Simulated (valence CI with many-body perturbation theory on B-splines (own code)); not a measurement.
Hs XLV: what the settings do

Calculated by configuration interaction combined with many-body perturbation theory (CI+MBPT): four valence electrons over a frozen Dirac-Fock core [Kr] 4d10 4f14, a basis of 6 s, 6 p, 5 d, 3 f, 1 g functions for each j, with the one-electron correlation potential Σ1 (screened to all orders), the two-electron term Σ2, the three-electron term Σ3, Breit, model QED; selected single and double excitations, second order for the rest, scaled by the run's own slope (own B-spline code, finite nucleus).

The last digits are not significant, and no measured levels were compared; by estimate large intervals hold to a few tenths of a per cent, small ones and those within an open d or f shell to about a per cent. The list stops below the first excitations out of the core. The start configuration was taken from a lighter ion of the sequence.

The reference run has the lowest level (5s^2 5p1/2^2) J=0 and an ionisation energy of 1965.64 eV. Its largest variational space holds 4936 state functions.

Levels are named by their leading jj configuration (3d3/2^4 stands for four electrons in 3d with j = 3/2), which in mixed levels can hold well under half, so a name can repeat and another be missing.

Changed runs:
A. logarithmic knot step 0.27 → 0.4; factor on the speed of light 1 → 10; QED terms on → off
B. natural orbitals for correlation on → off
C. cutoff of virtual states (hartree) 23328 → 7680; box radius (bohr) 3.3184 → 4.76
D. scale of Σ2 1 → 3 (bad on purpose)

Excitation energies of the reference run in cm⁻¹, and shifts in cm⁻¹:

| Level | Reference | A | B | C | D |
| --- | --- | --- | --- | --- | --- |
| (5s^2 5p1/2 5p3/2) J=1 | 1667810 | -1663435 | -170 | -47 | +11152 |
| (5s^2 5p1/2 5p3/2) J=2 | 1694760 | -1684004 | -122 | -47 | +9595 |
| (5s 5p1/2^2 5p3/2) J=2 | 2497280 |  | -238 | -18 | +14239 |
| (5s 5p1/2^2 5p3/2) J=1 | 2587770 | -1939100 | -147 | -19 | -3018 |
| Ionisation energy (eV) | 1965.64 | -246.33 | -0.08 | -0.011 | +2.73 |

A blank means that the level has no clear partner in that run.

Cost: 5 timed runs behind this needed 55 to 62 s of wall time each (median 58 s), on one thread of Intel Xeon Platinum 8488C (Sapphire Rapids). The hosts were shared with other jobs, which can slow a run.
